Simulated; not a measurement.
Results of a calculation; reference values are marked as such.
Db II, 104 electrons, occupied as [Rn] 5f14 6d2 7s1 7p1 (not the ground configuration).

Level of theory: scalar-relativistic Kohn-Sham, PBE, spin-polarised, spherical densities, finite nucleus; open shells are filled with parallel spins first (spin-orbit coupling, left out, can overturn this in heavy ions); Fermi nuclear charge, rms radius 5.96 fm (estimated from 0.836 A^(1/3) + 0.57 fm) (a radial shooting solver on a logarithmic mesh with Libxc functionals).

Energy parts (eV):
total: -1073429.38
kinetic: 1351033.95
electron-nucleus: -2797478.90
Hartree: 389425.24
exchange-correlation: -16409.67

Orbitals (lengths in bohr, moments of r in powers of bohr; <r^-3> diverges for s and p1/2):
orbital  occ.  eigenvalue (eV)  <r^-3>
1s up       1        -161639.2       -
1s down     1        -161639.1       -
2s up       1        -31909.68       -
2s down     1        -31909.63       -
2p up       3        -25013.34   85360
2p down     3        -25013.30   85360
3s up       1        -8394.897       -
3s down     1        -8394.881       -
3p up       3        -6534.535   21840
3p down     3        -6534.519   21840
3d up       5        -5243.968    2102
3d down     5        -5243.937    2102
4s up       1        -2309.417       -
4s down     1        -2309.375       -
4p up       3        -1705.439    6148
4p down     3        -1705.398    6148
4d up       5        -1213.530   552.6
4d down     5        -1213.483   552.6
4f up       7        -732.5224   128.8
4f down     7        -732.4794   128.8
5s up       1        -561.2549       -
5s down     1        -561.1643       -
5p up       3        -364.5666    1656
5p down     3        -364.4900    1656
5d up       5        -191.7885   127.2
5d down     5        -191.7036   127.3
5f up       7         -34.1308   17.97
5f down     7         -33.8315   18.13
6s up       1         -94.5499       -
6s down     1         -94.0180       -
6p up       3         -47.7594   265.0
6p down     3         -46.6503   271.9
6d up       2         -12.8455   8.992
6d down     0         -10.7692   9.697
7s up       1         -15.3501       -
7s down     0         -12.9194       -
7p up       1          -8.0207   28.50

The highest occupied level is 7p up at -8.021 eV. The configuration is held as typed, so some empty levels lie below it. Spin moment in Bohr magnetons: 4. The spin density at the nucleus is 708.8 e/bohr^3 (1s 1.7, 2s -1.4, 3s 1.5, 4s 1.2, 5s 1.8, 6s -58.2, 7s 762.3). The electron density at the nucleus is 2.137e+07 e/bohr^3 (large components only). Summed over all electrons, <r^2> = 78.63 bohr^2, which gives a Langevin (diamagnetic) susceptibility term of -62.3 x 10^-6 cm^3/mol. The density falls to 0.001 e/bohr^3 at r = 4.79 bohr.

The run behind this needed 0.43 s (wall time) on one thread of Intel Xeon Platinum 8488C. The host was shared with other jobs, which can slow a run.
